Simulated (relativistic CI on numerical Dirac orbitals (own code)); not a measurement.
A reference radial Dirac CI calculation of Th²⁺ gave the lowest total energy -26450.92863 Ha in 27 SCF steps, from this input:

```
atom Th  Z=90  charge=2  electrons=88
nucleus A=232  rms_radius_fm=5.7848
hamiltonian dirac-coulomb  breit=on  qed=on  c_scale=1
orbitals kli  potential=per-configuration
slater_scale 1
correlation none
mixing on
grid step=0.0125 r_max=86.5
scf mixing=0.4 start=green max_iterations=150 tolerance=2e-08 node_fill=0.05
configurations
  [Rn] 5f 6d
  [Rn] 6d2
end
```

One setting was then changed, and the output read:

```
SCF 1: [Rn] 5f 6d
 iter      energy (Ha)   residual   last orbital (Ha)
    1    -26469.994206   2.82e+00     -1.00220
    2    -26505.921870   1.01e+00     -0.65019
    3    -26509.468508   3.31e-01     -0.59359
    4    -26509.785084   1.10e-01     -0.64652
    5    -26509.788723   8.91e-02     -0.64439
    6    -26509.806094   8.14e-03     -0.66657
error: SCF of 1s2 2s2 2p6 3s2 3p6 3d10 4s2 4p6 4d10 4f14 5s2 5p6 5d10 5f 6s2 6p6 6d did not converge
end: not converged
```

Question: Which setting was changed?
A. QED terms
B. iteration limit
C. Breit term
D. nuclear radius

Answer: B. The iteration limit 6. This setting is bad on purpose; its numbers may not be properties of the ion.
